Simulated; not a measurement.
Computed order of ionisation of moscovium. At each step one electron was removed from each of the four highest sub-shells of the ion before, moves of one valence electron (up to charge 6) and the configuration listed by NIST were tried, and the lowest configuration was kept. Code: a radial shooting solver on a logarithmic mesh with Libxc functionals. Model: Dirac Kohn-Sham, PBE, spin-unpolarised, spherical densities, finite nucleus; Fermi nuclear charge, rms radius of each element as measured or else 0.836 A^(1/3) + 0.57 fm. Sub-shells are occupied by j as written (lower j first in brackets).

species             lowest configuration found  margin to the next tried (eV)  IE (eV)
Mc28+                  [Hg] 5f(5/2: 6, 7/2: 1)                         10.419   785.44
Mc29+                  [Hg] 5f(5/2: 6, 7/2: 0)                         10.661   834.61
Mc30+                  [Hg] 5f(5/2: 5, 7/2: 0)                          1.988   870.24
Mc31+    [Xe] 4f14 5d10 5f(5/2: 5, 7/2: 0) 6s1                          3.663   900.64
Mc32+        [Xe] 4f14 5d10 5f(5/2: 5, 7/2: 0)                          7.274   942.21
Mc33+        [Xe] 4f14 5d10 5f(5/2: 4, 7/2: 0)                         212.55   982.76
Mc34+        [Xe] 4f14 5d10 5f(5/2: 3, 7/2: 0)                         213.22   1023.8
Mc35+        [Xe] 4f14 5d10 5f(5/2: 2, 7/2: 0)                         213.86   1065.4
Mc36+        [Xe] 4f14 5d10 5f(5/2: 1, 7/2: 0)                         214.45   1107.4
Mc37+                           [Xe] 4f14 5d10                         215.00   1365.5
Mc38+             [Xe] 4f14 5d(3/2: 4, 5/2: 5)                         45.616   1409.5
Mc39+             [Xe] 4f14 5d(3/2: 4, 5/2: 4)                         46.284   1453.9

Spin polarisation and multiplet splitting are left out, so open shells lie too high by an amount that depends on their filling.

Timing: 13 timed runs behind this needed 0.19 to 0.23 s of wall time each (median 0.22 s), on one thread (processor not recorded).
